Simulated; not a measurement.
Reactions of H$_{8}$O$_{2}$Si$_{3}$, SMILES `O[SiH2][SiH](O)[SiH3]`.

Isolated molecules relaxed with PBE0-D4/def2-TZVP; ΔE leaves out vibrations. CBS: MP2 limit from def2 TZ/QZ plus the TZ coupled-cluster correction, frozen cores. This one scheme is used for every species. For As, Br, Ga outer-core shells are correlated without core-valence functions, which leaves a few kJ/mol of doubt a bond. Scalar relativity is left out up to krypton. One conformer a species, not always the lowest. Close contacts that the SMILES don't draw, and that count in the energies: Ga···S 2.62 Å in `S[CH2][GaH2]`.

(1) Order these by ΔE at CCSD(T)/CBS, lowest first. (An estimate is asked.)
A. `O[SiH2][SiH](O)[SiH3]` + `C[CH2][AlH][Br]` → `[SiH3][CH2][AlH][Br]` + `C[SiH](O)[SiH2]O`
B. `O[SiH2][SiH](O)[SiH3]` + `S[CH2][GaH2]` → `O[SiH2]CS` + `O[SiH]([SiH3])[GaH2]`
C. `O[SiH2][SiH](O)[SiH3]` + `F[SiH2][AlH][Cl]` → `O[SiH]([SiH3])[AlH][Cl]` + `O[SiH2][SiH2]F`
D. `O[SiH2][SiH](O)[SiH3]` + `O[SiH](S)Cl` → `[SiH3]O[SiH](S)Cl` + `O[SiH2][SiH2]O`
E. `O[SiH2][SiH](O)[SiH3]` + `CO[SiH](C)C` → `CO[SiH](C)[SiH3]` + `C[SiH](O)[SiH2]O`
F. `O[SiH2][SiH](O)[SiH3]` + `[SiH3]N[AsH2]` → `O[SiH2][AsH2]` + `O[SiH]([SiH3])N[SiH3]`
G. `O[SiH2][SiH](O)[SiH3]` + `N[Si](O)(F)F` → `O[SiH2]N[Si](O)(F)F` + `O[SiH2][SiH3]`

Largest T1 diagnostic: 0.014, for `O[SiH]([SiH3])[GaH2]`.

Answers

(1) F (-143.0 kJ/mol), D (-101.9 kJ/mol), G (-82.6 kJ/mol), A (-74.5 kJ/mol), B (-22.4 kJ/mol), C (-3.7 kJ/mol), E (+6.7 kJ/mol).

Wall-clock times of runs on species here (7 to 15 atoms): PBE0-D4/def2-TZVP relaxation (21 runs), 15 s to 4.2 min each on 2 to 4 threads, plus one NVIDIA H100 GPU for 3 of the runs; PBE0-D4/def2-TZVP vibrational analysis (13 runs), 51 s to 5.3 min each on 2 to 4 threads. They ran on various AMD EPYC, Arm Neoverse and Intel Xeon processors (where recorded). Some hosts and some GPUs were shared, so the times are rough. The program was a development build.
